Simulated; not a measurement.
All-electron atom: Bk19+ in [Xe] 4f14 5d10 (the NIST ground configuration).

All-electron calculation, scalar-relativistic Kohn-Sham, BLYP, spin-polarised, spherical densities, finite nucleus; Fermi nuclear charge, rms radius 5.82 fm (estimated from 0.836 A^(1/3) + 0.57 fm). Program: a radial shooting solver on a logarithmic mesh with Libxc functionals.

Energy parts (hartree):
total: -31939.7577
kinetic: 38432.4138
electron-nucleus: -80483.8515
Hartree: 10617.4142
exchange-correlation: -505.7343

Orbitals (lengths in bohr, moments of r in powers of bohr):
| orbital | occ. | eigenvalue (hartree) | <r^4> |
|---|---|---|---|
| 1s | 2 | -4868.128 | 1.471e-07 |
| 2s | 2 | -941.1040 | 0.00001960 |
| 2p | 6 | -769.6213 | 0.00001886 |
| 3s | 2 | -252.5439 | 0.0006885 |
| 3p | 6 | -205.5116 | 0.0008557 |
| 3d | 10 | -167.8942 | 0.0006655 |
| 4s | 2 | -76.89930 | 0.01345 |
| 4p | 6 | -61.52965 | 0.01913 |
| 4d | 10 | -47.19870 | 0.02349 |
| 4f | 14 | -32.47203 | 0.02428 |
| 5s | 2 | -28.13028 | 0.2093 |
| 5p | 6 | -23.07623 | 0.3262 |
| 5d | 10 | -17.97551 | 0.5234 |

The highest occupied level is 5d at -489.14 eV. Summed over all electrons, <r^2> = 13.95 bohr^2, which gives a Langevin (diamagnetic) susceptibility term of -11 x 10^-6 cm^3/mol. The electron density at the nucleus is 1.055e+07 e/bohr^3 (large components only). For comparison, the ionisation energy in NIST's Atomic Spectra Database is 497 eV (theoretical). In exact Kohn-Sham theory the highest level is minus the ionisation energy, but local and semilocal functionals leave it too shallow, through self-interaction and a potential that decays too fast; potentials with the right tail come closer. The density falls to 0.001 e/bohr^3 at r = 1.78 bohr.

Beside tabulated values, note that scalar-relativistic runs lack spin-orbit coupling.

Run time: the run behind this took 0.29 s on one thread (processor not recorded).
